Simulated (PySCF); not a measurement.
A species of formula C6H9NS has this rotational fingerprint, computed with wB97X-D/def2-SVPD in PySCF (dipole) on a GFN2-xTB geometry, gas phase:

| Quantity | Value |
| --- | --- |
| Rotational constants | A = 3302, B = 1257, C = 979.6 MHz |
| Dipole components | \|μa\| = 0.16 D, \|μb\| = 0.66 D, \|μc\| = 0.18 D |
| Inertial defect | -39.05 u·Å² |
| κ | -0.76 |

Question: Which candidate fits, each taken in the one conformer that was computed?
A. `[CH3:1][CH2:2][c:3]1[n:4][c:5]([CH3:6])[cH:7][s:8]1` with C1–C2–C3–N4 112°
B. `[CH3:1][S:2][c:3]1[cH:4][cH:5][cH:6][n:7]1[CH3:8]` with C1–S2–C3–C4 0°
C. `CN(C)C1=CC=CS1`

Answer: A. It is CCc1nc(C)cs1, an asymmetric top, point group C1. The candidates at the same level (rigid rotor, commonest isotopes):

```
      SMILES  A (MHz)  B (MHz)  C (MHz)  μa (D)  μb (D)  μc (D)  Δ (u·Å²)  point group           rotor
CCc1nc(C)cs1     3302     1257    979.6    0.16    0.66    0.18    -39.05           C1  asymmetric top
CN(C)c1cccs1     3414     1448     1035    1.79    0.34    0.33     -8.59           C1  asymmetric top
  CSc1cccn1C     3027     1462    998.3    0.22    0.65    0.00     -6.38           Cs  asymmetric top
```

`CN(C)c1cccs1` has B 15 % too high; `CSc1cccn1C` has B 16 % too high. No structure here is proved a minimum.

Time and hardware: 3 timed runs behind this (TDDFT wB97X-D/def2-SVPD; inputs of 17 atoms) needed 53 s to 1.8 min of wall time each, on one thread of Arm Neoverse V1 (where recorded). Some hosts were shared, so the times are rough.
